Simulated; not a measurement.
Values are calculated unless marked as measured or tabulated.
The thorium ion Th+ inside a hard spherical wall (all orbitals vanish at R), configuration held at [Rn] 6d1 7s2 and not refilled when levels cross. Code: a radial shooting solver on a logarithmic mesh with Libxc functionals. Model: scalar-relativistic Kohn-Sham, PBEsol, spin-polarised, spherical densities, point nucleus; open shells are filled with parallel spins first (spin-orbit coupling, left out, can overturn this in heavy ions). Eigenvalues in eV for spin up, with the zero of energy where the potential of the charges vanishes at infinity; a dash marks a level that is unbound or too diffuse for the functional's potential to be trusted. A positive occupied level is held by the wall or, in an anion where self-interaction has pushed it up, behind a barrier. The pressure on the wall is -dE/dV.

| R (bohr) | E (hartree) | kinetic (hartree) | e(6s) | e(6p) | e(7s) | e(6d) | e(7p, empty) | e(7d, empty) | pressure (GPa) |
|---|---|---|---|---|---|---|---|---|---|
| free | -26440.8254 | 30855.016 | -53.500 | -30.812 | -10.342 | -9.807 | -6.007 | - | 0 |
| 20 | -26440.8254 | 30855.016 | -53.500 | -30.812 | -10.342 | -9.807 | -6.007 | - | < 0.0001 |
| 15 | -26440.8254 | 30855.016 | -53.500 | -30.812 | -10.342 | -9.807 | -6.007 | -2.149 | < 0.0001 |
| 8 | -26440.8192 | 30855.079 | -53.278 | -30.600 | -10.143 | -9.622 | -5.455 | 0.727 | 0.300 |
| 7 | -26440.8027 | 30855.209 | -52.901 | -30.245 | -9.747 | -9.299 | -4.605 | 3.086 | 1.39 |
| 5 | -26440.5440 | 30856.631 | -50.197 | -27.770 | -5.433 | -6.525 | 2.912 | 17.520 | 33.5 |
| 4 | -26439.7566 | 30860.331 | -45.944 | -23.769 | 4.777 | -0.889 | 18.154 | 40.516 | 222 |
| 3.5 | -26438.5861 | 30865.473 | -41.589 | -19.251 | 17.654 | 5.897 | 35.618 | 64.115 | 660 |
| 2 | -26406.3738 | 30979.803 | 25.986 | 66.625 | 238.56 | 126.03 | 293.69 | 363.26 | 44800 |
| 1.5 | -26322.5277 | 31241.170 | 184.09 | 258.89 | 633.39 | 354.44 | 725.01 | 821.79 | 338000 |

Run times: 10 timed runs behind this took 0.39 to 0.43 s of wall time each (median 0.4 s), on one thread of Intel Xeon Platinum 8488C. The hosts were shared, so the times are rough.
